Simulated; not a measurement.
Reactions of `NC(=O)[SiH2]F`.

Program: an electronic-structure code. Geometries: PBE0-D4/def2-TZVP. ΔE: electronic, gas phase. CBS: MP2 limit from def2 TZ/QZ plus the TZ coupled-cluster correction, frozen cores. This one scheme is used for every species. DFT in def2-TZVPP. Each species was taken in one conformer, which may not be the lowest.

| reaction | ωB97M-V (kJ/mol) | PBE-D4 (kJ/mol) | CCSD(T)/CBS(def2) (kJ/mol) |
| --- | --- | --- | --- |
| `NC(=O)[SiH2]F` + CH₃NH₂ → `CN[SiH2]F` + `NC=O` | -85 | -75 | -85 |
| `NC(=O)[SiH2]F` + `C=C[SiH2]O` → `C=C[SiH2]O[SiH2]F` + `NC=O` | -140 | -123 | -143 |
| `NC(=O)[SiH2]F` + `O[SiH2]O` → `O[SiH2]O[SiH2]F` + `NC=O` | -136 | -118 | -139 |
| `NC(=O)[SiH2]F` + `CN[SiH](O)O` → `CN([SiH2]F)[SiH](O)O` + `NC=O` | -86 | -75 | -85 |
| `NC(=O)[SiH2]F` + PH₃ → `F[SiH2]P` + `NC=O` | -25 | -30 | -28 |
| `NC(=O)[SiH2]F` + `CO[SiH](F)S` → `CO[SiH](F)S[SiH2]F` + `NC=O` | -82 | -81 | -83 |

Largest T1 diagnostic: 0.016, for `NC=O`.

Wall-clock times of runs on species here: PBE0-D4/def2-TZVP vibrational analysis (11 runs), 7 s to 4 min each. They ran on 2 to 4 threads of various AMD EPYC, Arm Neoverse and Intel Xeon processors (where recorded), plus one NVIDIA H100 GPU for one of the runs. Some shared hosts and GPUs; development build.
